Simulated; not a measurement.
Species: Rf3+. Configuration: [Rn] 5f14 7s1. Calculated with a radial shooting solver on a logarithmic mesh with Libxc functionals: Dirac Kohn-Sham, LDA (Slater exchange, Perdew-Wang correlation), spin-unpolarised, spherical densities, point nucleus.

Normalised radial functions P(r) = r R(r) (large component), r in bohr:

```
   r/bohr * 6s1/2, o 6p3/2 (the largest magnitude, 0.967, reaches the edge; | marks zero, & curves that meet)
 0.001944                             o   *
 0.003091                             o   *
 0.004916                             |o  *
 0.007882                             | o*
  0.01254                             *  o
  0.01994                        *    |    o
  0.03171                       *     |    o
  0.05043                             *o
   0.0802                       o     |        *
   0.1276                         o   | *
   0.2029                *            |       o
   0.3226                             | o    *
   0.5131               o             |            *
   0.8227     *                       |       o
    1.308  *                          |                          o
    2.081                      *      |               o
    3.309                             *  o
    5.263                             &
    8.371                             &
```

6s1/2: eigenvalue -105.85 eV, 5 radial nodes at r = 0.0120, 0.0514, 0.133, 0.290, 0.613 bohr, <r> = 1.14 bohr, 90 % of the charge inside 1.61 bohr. 6p3/2: eigenvalue -57.075 eV, 4 radial nodes at r = 0.0534, 0.149, 0.335, 0.736 bohr, <r> = 1.51 bohr, 90 % of the charge inside 2.17 bohr.

Time and hardware: the run behind this took 0.16 s of wall time on one thread (processor not recorded).
